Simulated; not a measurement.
A geometry optimisation was started from the structure below. LaOF, start shape: linear.

```xyz
3

La     0.0000     0.0000     0.0640
O      0.0000     0.0000     2.6432
F      0.0000     0.0000    -2.7072
```
Charge 0, spin multiplicity 1.

Question: Describe the outcome of relaxing it with r2SCAN/def2-TZVP with def2 ECPs, restricted.

Answer: After 8 energy evaluations the energy has fallen by 351.3 kJ/mol and the intended bonds are there, in a shape that is linear. The end point (C∞v): saddle of order 2, 173i, 173i cm⁻¹. The lowest imaginary mode moves mainly O2, F3. The symmetry of the start probably held the run here.
Pushed off the saddle, the structure relaxes by a further 95.7 kJ/mol and now the bonds are those of the previous point, in a shape that is bent, 109° (now against before: F–La 2.18 against 2.33 Å; sorted bond angles differing by up to 71°). The end point (Cs): minimum.

Final geometry:
Distances (Å): La1–O2 1.941, La1–F3 2.176; angles (°): O2–La1–F3 108.6.

Spin–orbit coupling is left out, which matters for heavy atoms. Bonds are judged by distance (1.2 times the sum of covalent radii, 1.32 for bridging hydrogen, 1.5 where pieces are held stiffly; atoms across a flat four-ring of two O, N, S or halogen bridges, and doubly bridged s-block atoms, are not joined).
